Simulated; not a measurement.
Reactions of `C[BH][GeH3]`.

Gas-phase electronic energies from the program, PBE0-D4/def2-TZVP geometries. CBS: MP2 limit from def2 TZ/QZ plus the TZ coupled-cluster correction, frozen cores. This one scheme is used for every species. DFT in def2-TZVPP. def2 core potentials past Kr. For Br, Ge, Sn, Te outer-core shells are correlated without core-valence functions, which leaves a few kJ/mol of doubt a bond. Scalar relativity is left out up to krypton. One conformer a species, not always the lowest.

```json
{"reaction": "`C[BH][GeH3]` + `CC` → `CC[BH][GeH3]` + CH₄", "CCSD(T)/CBS(def2) (kcal/mol)": "?"}
{"reaction": "`C[BH][GeH3]` + `C=CCl` → `CB/C=C/Cl` + GeH₄", "CCSD(T)/CBS(def2) (kcal/mol)": "-9.5"}
{"reaction": "`C[BH][GeH3]` + `N[SiH3]` → `[SiH3][NH][GeH3]` + `BC`", "CCSD(T)/CBS(def2) (kcal/mol)": "-3.2"}
{"reaction": "`C[BH][GeH3]` + `[SH][GeH3]` → `[GeH3][S][GeH3]` + `BC`", "CCSD(T)/CBS(def2) (kcal/mol)": "?"}
{"reaction": "`C[BH][GeH3]` + `C[NH][SnH3]` → `[GeH3][SnH3]` + `CBNC`", "CCSD(T)/CBS(def2) (kcal/mol)": "-52.0"}
{"reaction": "`C[BH][GeH3]` + `OC[TeH]` → `OC[Te][GeH3]` + `BC`", "CCSD(T)/CBS(def2) (kcal/mol)": "?"}
{"reaction": "`C[BH][GeH3]` + `CN[SiH2]O` → `C[N]([GeH3])[SiH2]O` + `BC`", "CCSD(T)/CBS(def2) (kcal/mol)": "-3.4"}
{"reaction": "`C[BH][GeH3]` + `OBF` → `FB[O][GeH3]` + `BC`", "CCSD(T)/CBS(def2) (kcal/mol)": "-6.7"}
{"reaction": "`C[BH][GeH3]` + `O[SiH](Cl)Br` → `O[BH][GeH3]` + `C[SiH](Cl)Br`", "CCSD(T)/CBS(def2) (kcal/mol)": "-9.1"}
{"reaction": "`C[BH][GeH3]` + `[BH2][Al]([CH3])[CH2]C` → `C[BH][GeH2][CH3]` + `[BH2][Al]([CH3])[CH3]`", "CCSD(T)/CBS(def2) (kcal/mol)": "-10.6"}
```

Question: Fill in the missing values. (Best estimate.)

Answer: the program gave: `C[BH][GeH3]` + `CC` → `CC[BH][GeH3]` + CH₄: -0.4 kcal/mol; `C[BH][GeH3]` + `[SH][GeH3]` → `[GeH3][S][GeH3]` + `BC`: -13.3 kcal/mol; `C[BH][GeH3]` + `OC[TeH]` → `OC[Te][GeH3]` + `BC`: -16.6 kcal/mol.

Largest T1 diagnostic: 0.013, for `O[BH][GeH3]`.

Wall-clock times of runs on species here (5 to 15 atoms): PBE0-D4/def2-TZVPP single point (27 runs), 0.25 to 6 s each on 2 to 4 threads, plus one NVIDIA H100 GPU for one of the runs; PBE0-D4/def2-TZVP vibrational analysis (21 runs), 1.7 s to 3.1 min each on 2 to 4 threads. They ran on various AMD EPYC, Arm Neoverse and Intel Xeon processors (where recorded). Some hosts and some GPUs were shared, and the program was a development build.
